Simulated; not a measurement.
Results of a calculation; reference values are marked as such.
All-electron atom: Hs6+ in [Rn] 5f14 6d2 (the NIST ground configuration). Level of theory: non-relativistic Kohn-Sham, LDA (Slater exchange, Perdew-Wang correlation), spin-polarised, spherical densities, point nucleus; open shells are filled with parallel spins first (spin-orbit coupling, left out, can overturn this in heavy ions); relativity is left out, which matters for an element this heavy (a radial shooting solver on a logarithmic mesh with Libxc functionals).

Unscreened Slater integrals over Kohn-Sham orbitals (eV). They are taken over the spin-up orbitals.

integral    value
F0(6d,6d)  15.145
F2(6d,6d)  8.3304
F4(6d,6d)  5.7002
F0(6d,6p)  16.432
F2(6d,6p)  8.7569
G1(6d,6p)  10.662
G3(6d,6p)  6.7807
F0(6d,5f)  18.547
F2(6d,5f)  5.8287
F4(6d,5f)  2.9577
G1(6d,5f)  1.9295
G3(6d,5f)  1.8033
G5(6d,5f)  1.4752
F0(6d,6s)  16.863
G2(6d,6s)  7.7705
F0(6p,6p)  18.279
F2(6p,6p)  10.128
F0(6p,5f)  21.698
F2(6p,5f)  8.1699
G2(6p,5f)  3.3216
G4(6p,5f)  2.7626
F0(6p,6s)  18.943
G1(6p,6s)  13.251
F0(5f,5f)  32.360
F2(5f,5f)  16.520
F4(5f,5f)  11.013
F6(5f,5f)  8.1827
F0(5f,6s)  23.040
G3(5f,6s)  3.7321
F0(6s,6s)  19.714

Derived for the open shells (J is the average intra-shell exchange parameter used in DFT+U). 6d: Racah B = F2/49 - 5 F4/441 = 0.1054 eV, C = 35 F4/441 = 0.4524 eV, C/B = 4.29, F4/F2 = 0.684, J = (F2 + F4)/14 = 1.002 eV.

Run time: the calculation behind this took 0.27 s (wall time) on one thread (processor not recorded).
